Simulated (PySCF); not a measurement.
Job file and geometry (Å, from GFN2-xTB) of an NMR shielding run on `CC1=PC(C)=N[N]1[GeH3]`, C4H9GeN2P, GIAO PBE0/pcSseg-1 NMR shielding, non-relativistic, gas phase in PySCF; density fitting, a coarse starting grid and PySCF grid level 2 are the driver's defaults:

```
$ OMP_NUM_THREADS=1 python probes_run.py task.json out

{"job": {"kind": "nmr", "xc": "PBE0", "basis": "pcSseg-1"}, "charge": 0, "multiplicity": 1}
C      3.157401     0.088531    -0.150481
C      1.696461    -0.179119    -0.029573
N      0.835592     0.787820    -0.188596
N     -0.424594     0.355129    -0.051720
Ge    -1.662542     1.704684    -0.273324
C     -0.555687    -0.958391     0.218421
C     -1.922425    -1.522435     0.386841
P      0.970042    -1.761579     0.318714
H      3.695614    -0.354765     0.685684
H      3.544406    -0.349403    -1.070520
H      3.330536     1.161861    -0.170255
H     -2.559065     1.321096    -1.409764
H     -0.826077     2.895393    -0.544373
H     -2.470004     1.807748     0.984096
H     -1.865764    -2.566698     0.683876
H     -2.480719    -1.453081    -0.550182
H     -2.470170    -0.964762     1.151247
```

**Question.** Write the output of this run.

**Answer.** 
```
coarse grid: 67040 points
cycle   1  E = -2684.6437204444  dE =  5.750e-01  |g| = 9.102e-01  |ddm| = 4.101e+00
cycle   2  E = -2684.6175255305  dE =  2.619e-02  |g| = 9.361e-01  |ddm| = 1.092e+00
cycle   3  E = -2684.7088108799  dE = -9.129e-02  |g| = 1.897e-01  |ddm| = 7.043e-01
cycle   4  E = -2684.7150499803  dE = -6.239e-03  |g| = 9.940e-02  |ddm| = 2.439e-01
cycle   5  E = -2684.7172485978  dE = -2.199e-03  |g| = 1.102e-02  |ddm| = 9.088e-02
cycle   6  E = -2684.7172714726  dE = -2.287e-05  |g| = 5.352e-03  |ddm| = 1.601e-02
cycle   7  E = -2684.7172777272  dE = -6.255e-06  |g| = 1.670e-03  |ddm| = 6.594e-03
final grid: 140128 points
cycle   8  E = -2684.7172774106  dE =  1.453e-06  |g| = 3.062e-03  |ddm| = 4.614e-03
cycle   9  E = -2684.7172709173  dE =  6.493e-06  |g| = 6.095e-03  |ddm| = 8.013e-03
cycle  10  E = -2684.7172795526  dE = -8.635e-06  |g| = 2.733e-04  |ddm| = 5.433e-03
cycle  11  E = -2684.7172795689  dE = -1.633e-08  |g| = 4.605e-05  |ddm| = 2.477e-04
cycle  12  E = -2684.7172795694  dE = -4.320e-10  |g| = 1.424e-05  |ddm| = 5.075e-05
converged SCF energy = -2684.7172795694

GIAO shielding tensors (ppm)
atom      isotropic    diamagn.    paramagn.     s11        s22        s33       span
  0 C      166.296     246.448     -80.152    151.267    157.655    189.965     38.698
  1 C        4.927     266.274    -261.347   -107.086      4.272    117.596    224.682
  2 N     -117.981     329.357    -447.339   -349.340    -94.916     90.312    439.653
  3 N       26.936     337.208    -310.272    -61.044     35.163    106.688    167.731
  4 Ge    1480.770    2757.525   -1276.756   1360.453   1458.488   1623.368    262.915
  5 C       -0.601     262.774    -263.375   -140.517     21.567    117.148    257.665
  6 C      168.820     248.259     -79.439    156.121    163.866    186.473     30.352
  7 P      206.699     971.038    -764.338     80.065    124.257    415.776    335.711
  8 H       28.963      28.265       0.698     24.140     28.201     34.547     10.407
  9 H       28.986      28.062       0.924     24.883     27.060     35.014     10.132
 10 H       29.056      28.887       0.169     24.079     28.432     34.657     10.577
 11 H       26.647      29.849      -3.202     19.740     22.804     37.396     17.656
 12 H       26.261      29.779      -3.518     17.963     23.020     37.799     19.837
 13 H       26.619      29.836      -3.216     19.705     22.796     37.357     17.652
 14 H       28.531      28.427       0.104     22.581     28.348     34.663     12.083
 15 H       29.048      29.821      -0.773     24.376     28.017     34.751     10.374
 16 H       29.102      30.160      -1.059     23.949     28.996     34.359     10.410
```

Relativistic effects, spin–orbit coupling among them, are left out; they matter for Ge and for the light atoms bonded to it.

Size and cost of the density-fitted run: 212 basis functions, 78 s wall time on 1 thread of an Arm Neoverse N1, shared host; peak memory 0.91 GiB.
